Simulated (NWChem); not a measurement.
```json
[
 {"": "A", "SMILES": "Cl[SiH2]Br", "formula": "SiH2BrCl", "geometry optimised at": "PBE0/def2-SVP"},
 {"": "B", "SMILES": "C[C@H]1N=CB1F", "formula": "C3H5BFN", "geometry optimised at": "PBE0/def2-SVP"},
 {"": "C", "SMILES": "CC[Se]F", "formula": "C2H5FSe", "geometry optimised at": "PBE0/def2-SVP"},
 {"": "D", "SMILES": "CBN=C=O", "formula": "C2H4BNO", "geometry optimised at": "B3LYP/6-31G* (spherical d)"}
]
```

**Question.** Rank by dipole moment, lowest first, as NWChem gives it at LRC-wPBEh/def2-SVP. Flexible species stand in one conformer each, which need not be the lowest.

**Answer.** B (0.75 D), A (1.33 D), D (1.76 D), C (2.50 D)
